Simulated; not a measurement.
Trial structure: Zn(Et)(OH) (intended: SMILES C[CH2][Zn][OH]), torsions set: O9-Zn1-C2-C3 = -60 deg, Zn1-C2-C3-H6 = 0 deg.

```xyz
10

Zn     0.4797     1.3725     0.4824
C     -0.2110     0.0603    -0.8805
C     -0.1582    -1.3884    -0.4104
H      0.4211     0.1716    -1.7616
H     -1.2270     0.2972    -1.1853
H      0.2492    -1.4689     0.5952
H      0.4415    -2.0051    -1.0799
H     -1.1693    -1.8038    -0.3950
O      0.3382     2.0582     2.0725
H      0.8358     2.7066     2.5626
```
Charge 0, spin multiplicity 1.

**Question.** Describe the outcome of relaxing it with PBE0/def2-TZVP, restricted as run.

**Answer.** After 35 energy evaluations the energy has fallen by 10.4 kcal/mol and the intended bonds are there. The end point (C1): minimum. The set torsions now read -103, -60°.

Final geometry:
```xyz
10

Zn     0.0556     1.2774     0.6710
C     -0.0777     0.0470    -0.8163
C     -0.1717    -1.4310    -0.4431
H      0.7883     0.2207    -1.4632
H     -0.9518     0.3464    -1.4041
H      0.7045    -1.7691     0.1160
H     -0.2475    -2.0638    -1.3338
H     -1.0472    -1.6428     0.1757
O      0.0569     2.4379     2.0236
H      0.8907     2.5776     2.4741
```

Bonds are judged by distance (1.2 times the sum of covalent radii, 1.32 for bridging hydrogen, 1.5 where pieces are held stiffly; atoms across a flat four-ring of two O, N, S or halogen bridges, and doubly bridged s-block atoms, are not joined).

The first relaxation and Hessian took roughly 16 core-minutes.
